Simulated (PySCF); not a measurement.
Which level of theory gave which numbers?

Species: C2H4BNO2.
Atom-mapped SMILES: `[CH3:1][O:2][B:3]([OH:4])[C:5]#[N:6]` (hydrogens: H7, H8, H9 on C1; H10 on O4)

The closed-shell ground state was solved 7 times with PySCF (density fitting, gas phase), always in the pcSseg-2 basis (272 functions), with these functionals: B97-2, BP86, CAM-B3LYP, HF, LC-wPBE, mPW1PW91 and wB97X-D. One conformer (not necessarily the lowest) at the PBE0-D3(BJ)/def2-SVP geometry, without solvent, vibrations or thermal averaging.

```tsv
row	total energy (Eh)	HOMO (eV)	LUMO (eV)	dipole (D)
P	-308.8856	-7.89	-2.14	3.94
Q	-308.6831	-12.14	1.26	3.97
R	-308.7704	-9.03	-1.12	3.90
S	-307.1471	-12.91	2.31	3.97
T	-308.7648	-10.77	0.05	3.96
U	-308.8003	-9.34	-1.10	3.92
V	-308.7814	-11.22	0.77	3.94
```

Q: Which functional belongs to which row?

A: P = BP86, Q = LC-wPBE, R = B97-2, S = HF, T = CAM-B3LYP, U = mPW1PW91, V = wB97X-D. By rising HOMO–LUMO gap: BP86 (GGA) 5.75 eV; B97-2 (global hybrid, 21 % exact exchange) 7.91 eV; mPW1PW91 (global hybrid, 25 % exact exchange) 8.24 eV; CAM-B3LYP (range-separated hybrid) 10.82 eV; wB97X-D (range-separated hybrid) 11.99 eV; LC-wPBE (range-separated hybrid) 13.40 eV; HF (all exact exchange) 15.22 eV. Total energies of different functionals aren't bounds to one another; each is stationary for its own functional.

Shape of the structure used: `[CH3:1][O:2][B:3]([OH:4])[C:5]#[N:6]`: C1–O2–B3–O4 0°, H–O4–B3–O2 180°.

wB97X-D is run here without its empirical dispersion term; that term would change no orbital, density or response property at a fixed geometry.

Wall time of the runs with 10 atoms in the input: HF/pcSseg-2 NMR shielding, 16 s; mPW1PW91/pcSseg-2 NMR shielding, 24 s; B97-2/pcSseg-2 NMR shielding, 25 s; wB97X-D/pcSseg-2 NMR shielding, 33 s; CAM-B3LYP/pcSseg-2 NMR shielding, 34 s; BP86/pcSseg-2 NMR shielding, 39 s; LC-wPBE/pcSseg-2 NMR shielding, 46 s. They ran on one thread of Arm Neoverse V1. Each time covers all that its run computed. The hosts were shared with other jobs, which can slow a run.
